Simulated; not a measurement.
Reactions of `[SiH3][CH2][SnH2][Cl]`.

Calculated with an electronic-structure code (gas phase, PBE0-D4/def2-TZVP geometries, no zero-point term in ΔE). CBS: MP2 limit from def2 TZ/QZ plus the TZ coupled-cluster correction, frozen cores. This one scheme is used for every species. Functionals use def2-TZVPP. def2 core potentials past Kr. For Ge, Sn outer-core shells are correlated without core-valence functions, which leaves a few kJ/mol of doubt a bond. Scalar relativity is left out up to krypton. One conformer a species, not always the lowest.

| reaction | ωB97M-V (kJ/mol) | MP2/CBS(def2) (kJ/mol) | CCSD(T)/CBS(def2) (kJ/mol) |
| --- | --- | --- | --- |
| `[SiH3][CH2][SnH2][Cl]` + NH₃ → `[NH2][SnH2][CH2][SiH3]` + HCl | 106 | 107 | 105 |
| `[SiH3][CH2][SnH2][Cl]` + `C=CBC=C` → `C=[CH][SnH2][Cl]` + `C=CBC[SiH3]` | 18 | 22 | 20 |
| `[SiH3][CH2][SnH2][Cl]` + H₂O → `O[CH2][SnH2][Cl]` + SiH₄ | 116 | 137 | 126 |
| `[SiH3][CH2][SnH2][Cl]` + `C[Si](Cl)(Cl)Cl` → `[Cl][SnH2][Si](Cl)(Cl)Cl` + `CC[SiH3]` | 46 | 52 | 47 |
| `[SiH3][CH2][SnH2][Cl]` + `[NH2][Al]([NH2])[SH]` → `[NH2][SnH2][CH2][SiH3]` + `[NH2][Al]([SH])[Cl]` | 24 | 24 | 23 |
| `[SiH3][CH2][SnH2][Cl]` + `B[CH2][GeH2][Cl]` → `B[CH2][SnH2][Cl]` + `[SiH3][CH2][GeH2][Cl]` | -11 | -12 | -11 |
| `[SiH3][CH2][SnH2][Cl]` → `ClC[SiH2][SnH3]` | 132 | 148 | 139 |
| `[SiH3][CH2][SnH2][Cl]` + `C[O][GeH2][SH]` → `[SiH3][CH2][SnH2][SH]` + `C[O][GeH2][Cl]` | 16 | 15 | 16 |
| `[SiH3][CH2][SnH2][Cl]` + H₂O → `[OH][SnH2][CH2][SiH3]` + HCl | 78 | 82 | 79 |
| `[SiH3][CH2][SnH2][Cl]` + H–F → `F[CH2][SnH2][Cl]` + SiH₄ | 116 | 147 | 131 |

Largest T1 diagnostic: 0.013, for `[OH][SnH2][CH2][SiH3]`.

Wall times of runs on species here (2 to 14 atoms): PBE0-D4/def2-TZVPP single point (25 runs), 0.15 to 7 s each on 2 to 4 threads, plus one NVIDIA H100 GPU for one of the runs; CCSD(T)/def2-TZVPP single point (25 runs), 0.25 s to 6 min each on 2 to 4 threads, plus one NVIDIA H100 GPU for 2 of the runs. They ran on various AMD EPYC, Arm Neoverse and Intel Xeon processors (where recorded). Some hosts and some GPUs were shared with other jobs. The program was a development build.
